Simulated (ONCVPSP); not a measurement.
PBEsol ONCV dataset for V (Z = 23), scalar-relativistic all-electron reference.

The input file (ONCVPSP 4.0.1):

```
# ATOM AND REFERENCE CONFIGURATION
# atsym  z   nc   nv     iexc    psfile
  V 23.00    5    2  -116133      upf
#
#   n    l    f
    1    0    2.00
    2    0    2.00
    2    1    6.00
    3    0    2.00
    3    1    6.00
    3    2    3.00
    4    0    2.00
#
# PSEUDOPOTENTIAL AND OPTIMIZATION
# lmax
    2
#
#   l,   rc,      ep,       ncon, nbas, qcut
    0    0.90    0.00    4    7    8.70
    1    2.00    0.28    4    9    4.80
    2    2.35    0.00    5   10    7.70
#
# LOCAL POTENTIAL
# lloc, lpopt,  rc(5),   dvloc0
    4    5    0.80    0.00
#
# VANDERBILT-KLEINMAN-BYLANDER PROJECTORs
# l, nproj, debl
    0    2    3.70
    1    2    3.10
    2    1    1.70
#
# MODEL CORE CHARGE
# icmod, fcfact, rcfact
    3    5.50    1.20
#
# LOG DERIVATIVE ANALYSIS
# epsh1, epsh2, depsh
   -2.00    5.00    0.02
#
# OUTPUT GRID
# rlmax, drl
    6.00    0.01
#
# TEST CONFIGURATIONS
# ncnf
    4
# nvcnf
#   n    l    f
    2
    3    2    3.00
    4    0    1.00
#
    2
    3    2    3.00
    4    0    0.00
#
    2
    3    2    2.00
    4    0    0.00
#
    2
    3    2    1.00
    4    0    0.00
#
```

Command:

```bash
oncvpsp.x < V.dat > V.out
```

The program printed (shortened: citation, most of the input echo, consistency checks and plot data are left out):

```
[... start of the log left out ...]
    Residual kinetic energy error=  2.07D-02 Ha

    Energy error per electron        Cutoff
         Ha          eV             Ha
         0.01000     0.27211       13.78
         0.00100     0.02721       73.85
         0.00010     0.00272       89.10
         0.00001     0.00027      117.23

Calculating optimized projector #   1

 for l=   2

    Fraction of norm inside rc  0.868146
    Optimizing pswf for qcut=   7.70 a_B^-1,  ecut=  29.64 Ha
    Residual kinetic energy error=  3.41D-07 Ha

    Energy error per electron        Cutoff
         Ha          eV             Ha
         0.01000     0.27211       17.69
         0.00100     0.02721       21.39
         0.00010     0.00272       24.36
         0.00001     0.00027       26.48

Construct Vanderbilt / Kleinmman-Bylander projectors

B matrix Hermiticity error, ll=   0
   1   2    1.2983E-04

  Orthonormal projector coefficients  2.3246E+01  3.4303E+00

B matrix Hermiticity error, ll=   1
   1   2   -1.6243E-04

  Orthonormal projector coefficients  6.2802E+01  2.9967E+00
oncvpsp: lschvkbb ERROR   1   0 100
```

The run stopped because the bound-state solver with the separable projectors failed.

The run took about 1.5 s on one core of a shared server CPU.
